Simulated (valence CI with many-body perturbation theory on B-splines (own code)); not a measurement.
# Fl100+: fill in the table

Computed by valence CI with perturbative core correlation (CI+MBPT): four valence electrons over a frozen Dirac-Fock core [Ne], radial functions for each j: 11 s, 11 p, 9 d, 7 f, 5 g, 2 h, 1 i, with the one-electron correlation potential Σ1 (screened to all orders), the two-electron term Σ2, the three-electron term Σ3, Breit, model QED; selected single and double excitations, second order for the rest (own B-spline code, finite nucleus).

The last digits are not significant, and no measured levels were compared; by estimate large intervals hold to a few tenths of a per cent, small ones and those within an open d or f shell to about a per cent. The start configuration was taken from a lighter ion of the sequence.

| Level | E (eV) |
| --- | --- |
| (3s^2 3p1/2^2) J=0 | 0.0 |
| (3s^2 3p1/2 3p3/2) J=1 | ? |
| (3s^2 3p1/2 3p3/2) J=2 | 3321.2 |
| (3s 3p1/2^2 3p3/2) J=2 | 3641.7 |
| (3s 3p1/2^2 3p3/2) J=1 | 3679.1 |
| (3s^2 3p1/2 3d3/2) J=2 | 3689.5 |
| (3s^2 3p1/2 3d3/2) J=1 | 3785.9 |
| (3s 3p1/2^2 3d3/2) J=1 | 4032.8 |
| (3s 3p1/2^2 3d3/2) J=2 | 4047.2 |
| (3s^2 3p1/2 3d5/2) J=2 | ? |
| (3s^2 3p1/2 3d5/2) J=3 | 4321.8 |
| (3s 3p1/2^2 3d5/2) J=3 | 4651.0 |
| (3s 3p1/2^2 3d5/2) J=2 | ? |
| (3s^2 3p3/2^2) J=2 | 6649.7 |
| (3s^2 3p3/2^2) J=0 | ? |
| (3s 3p1/2 3p3/2^2) J=2 [a] | ? |
| (3s 3p1/2 3p3/2^2) J=3 | 6963.5 |
| (3s 3p1/2 3p3/2^2) J=0 | 6976.7 |
| (3s 3p1/2 3p3/2^2) J=2 [b] | ? |
| (3s 3p1/2 3p3/2^2) J=1 [a] | 7004.9 |

Levels are named by their leading jj configuration (3d3/2^4 stands for four electrons in 3d with j = 3/2), which in mixed levels can hold well under half, so a name can repeat and another be missing. Letters in brackets count levels of one name in rising energy.

Problem. The levels stand in rising order. What does the calculation give for the missing energies?

Solution. (3s^2 3p1/2 3p3/2) J=1 3308.5; (3s^2 3p1/2 3d5/2) J=2 4316.5; (3s 3p1/2^2 3d5/2) J=2 4678.8; (3s^2 3p3/2^2) J=0 6685.1; (3s 3p1/2 3p3/2^2) J=2 [a] 6929.0; (3s 3p1/2 3p3/2^2) J=2 [b] 6998.9.

Timing: the run behind this took 3.3 min on one thread of Arm Neoverse V2. The host was shared with other jobs, which can slow a run.
